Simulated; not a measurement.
Species: Ta2+. Configuration: [Xe] 4f14 5d3.

Calculated with a radial shooting solver on a logarithmic mesh with Libxc functionals: scalar-relativistic Kohn-Sham, PBE, spin-polarised, spherical densities, finite nucleus; open shells are filled with parallel spins first (spin-orbit coupling, left out, can overturn this in heavy ions); Fermi nuclear charge, rms radius 5.3507 fm.

Energy parts (eV):
| part | energy |
|---|---|
| total | -424537.99 |
| kinetic | 466290.66 |
| electron-nucleus | -1047261.59 |
| Hartree | 164998.08 |
| exchange-correlation | -8565.14 |

Orbitals (lengths in bohr, moments of r in powers of bohr; <r^-3> diverges for s and p1/2; r(max) is where P^2 peaks; r(90%) holds 90 % of the orbital's charge):
orbital  occ.  eigenvalue (eV)   <1/r>  r(90%)   r(max)  <r^-3>
1s up       1        -67362.16   85.40  0.0340  0.01168       -
1s down     1        -67362.17   85.40  0.0340  0.01168       -
2s up       1        -11586.99   19.96   0.122  0.06686       -
2s down     1        -11586.87   19.96   0.122  0.06686       -
2p up       3        -10158.31   18.15   0.115  0.05476   18740
2p down     3        -10158.22   18.15   0.115  0.05476   18740
3s up       1        -2666.270   7.387   0.300   0.1887       -
3s down     1        -2666.251   7.387   0.300   0.1887       -
3p up       3        -2241.141   6.836   0.306   0.1865    4158
3p down     3        -2241.117   6.836   0.306   0.1865    4158
3d up       5        -1744.469   6.463   0.288   0.1520   537.4
3d down     5        -1744.401   6.463   0.288   0.1520   537.4
4s up       1        -555.8778   3.134   0.659   0.4289       -
4s down     1        -555.7940   3.134   0.659   0.4289       -
4p up       3        -416.3742   2.851   0.709   0.4495   959.4
4p down     3        -416.2987   2.851   0.709   0.4496   959.2
4d up       5        -237.6347   2.532   0.785   0.4614   105.6
4d down     5        -237.5412   2.532   0.785   0.4615   105.6
4f up       7         -40.2229   1.998    1.08   0.4414   17.21
4f down     7         -39.9429   2.007    1.06   0.4412   17.34
5s up       1         -88.9260   1.207    1.59   0.9905       -
5s down     1         -87.7074   1.216    1.58   0.9868       -
5p up       3         -55.5857   1.009    1.90    1.128   130.5
5p down     3         -53.8890   1.020    1.88    1.121   134.3
5d up       3         -19.1802  0.6518    3.05    1.558   6.481
5d down     0         -16.9261  0.6536    3.08    1.537   6.620
6s up       0         -19.0782  0.4440    4.12    2.546       -
6s down     0         -17.0525  0.4388    4.14    2.566       -
6p up       0         -12.9765  0.3522    5.16    3.191   15.74

The highest occupied level is 5d up at -19.180 eV. The density falls to 0.001 e/bohr^3 at r = 3.73 bohr. For comparison, the ionisation energy in NIST's Atomic Spectra Database is 23 eV (theoretical). In exact Kohn-Sham theory the highest level is minus the ionisation energy, but local and semilocal functionals leave it too shallow, through self-interaction and a potential that decays too fast; potentials with the right tail come closer. The electron density at the nucleus is 1.395e+06 e/bohr^3 (large components only).

Run time: the calculation behind this took 0.42 s of wall time on one thread (processor not recorded).
